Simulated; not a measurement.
Which method gave which barrier?

Saddle point of CH8N2Si, closed shell (CH₈N₂Si ([CH3][Si]([NH2])[NH3]) → SiN₂H₄ ([NH2][Si][NH2]) + CH₄; bonds formed: C2–H3; dative contacts that become bonds: Si1–N5; bonds broken: Si1–C2, H3–N5), PBE0-D4/def2-TZVP structure:

Si1  (-0.627, -0.989, 0.250)
C2  (1.409, -0.155, 0.480)
H3  (0.611, -0.014, -0.671)
N4  (-1.553, 0.344, 0.875)
N5  (-0.393, -0.212, -1.478)
H6  (2.172, -0.899, 0.239)
H7  (1.250, -0.172, 1.562)
H8  (1.816, 0.847, 0.264)
H9  (-1.377, 1.325, 0.706)
H10  (-2.028, 0.214, 1.754)
H11  (-1.007, 0.552, -1.722)
H12  (-0.274, -0.841, -2.259)
(Å)

Computed with an electronic-structure code (basis: def2-TZVPP, with def2-QZVPP for the basis limit); correlated methods freeze the cores. Extrapolation: Hartree–Fock as exp(−7.88 √X), correlation as X^−2.97. Four methods, as single points on the PBE0-D4 structures, gave these electronic barriers from the start structure: 31.09, 33.47, 36.43, 48.53 kcal/mol.

(1) The methods were, in alphabetical order, HF, MP2, PBE-D4, r2SCAN-D4. Which gave which? (A judgement: the text doesn't fix the answer.)

The T1 diagnostic stays at or below 0.013.

## Answers

(1) Computed: PBE-D4 31.09; r2SCAN-D4 33.47; MP2 36.43; HF 48.53 kcal/mol. For comparison, CCSD(T) at an estimated basis limit (MP2 extrapolated from triple and quadruple zeta, plus CCSD(T) − MP2 in triple zeta) gives 37.94 kcal/mol.

Labels in which every atom is bracketed show which atoms are joined, not bond orders.

For scale, one of the runs: CCSD(T)/def2-TZVPP, 247 basis functions, launched by `dft run in.yaml --threads 4 --pin off --events-out ev --progress --plain --max-ram 9574MiB`. Time: 93 s of wall clock on 4 CPU threads of an Arm Neoverse V2; the host was shared. Peak host memory: 5.1 GiB.
